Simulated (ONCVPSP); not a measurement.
Building the ONCV potential for Ra (Z = 88) (PBE, scalar-relativistic).

* Element: radium (Ra)
* Generator: ONCVPSP 4.0.1
* Type: optimised norm-conserving Vanderbilt (ONCV)
* Functional: PBE
* Relativity: scalar-relativistic
* Frozen core: [Xe] 4f14 5d10
* Valence charge: 10
* Reference configuration: 6s2 6p6 7s2
* Partial waves: 6s+7s: rc 3.15 bohr, ncon 3, nbas 7, qcut 3.3 1/bohr, 2 projectors; 6p: rc 2.20 bohr, ncon 4, nbas 7, qcut 3.1 1/bohr, 3 projectors, debl 1.6 Ha; d scattering state at 0.16 Ha: rc 2.70 bohr, ncon 4, nbas 7, qcut 3.7 1/bohr, 2 projectors, debl 3.5 Ha; f scattering state at 0.04 Ha: rc 2.45 bohr, ncon 4, nbas 8, qcut 4.6 1/bohr, 1 projector
* Local potential: polynomial inside 1.80 bohr (lpopt 5, dvloc0 6 Ha)
* Core correction: polynomial model core, fcfact 0.55

In the d channel the program set the typed energies aside and used 0.050, 3.550 Ha.

- Cutoffs needed: 25 Ha and 30 Ha (the cutoffs (Ha) at which the residual kinetic energy of the hardest occupied pseudo-wave falls to 1 and 0.1 mHa per electron)
- Ghost test: no bound ghost flagged; GHOST(+) flags only above 600 eV
- Largest excitation error: -10 meV (all-electron minus pseudo) for 6s2 6p6 7s0, out of 4 test configurations
- rms error of d²Exc/dni dnj: 6.74 mHa without and 2.41 mHa with the model core

Run time: the ONCVPSP run behind this took 8.9 s of wall time on one thread (processor not recorded).
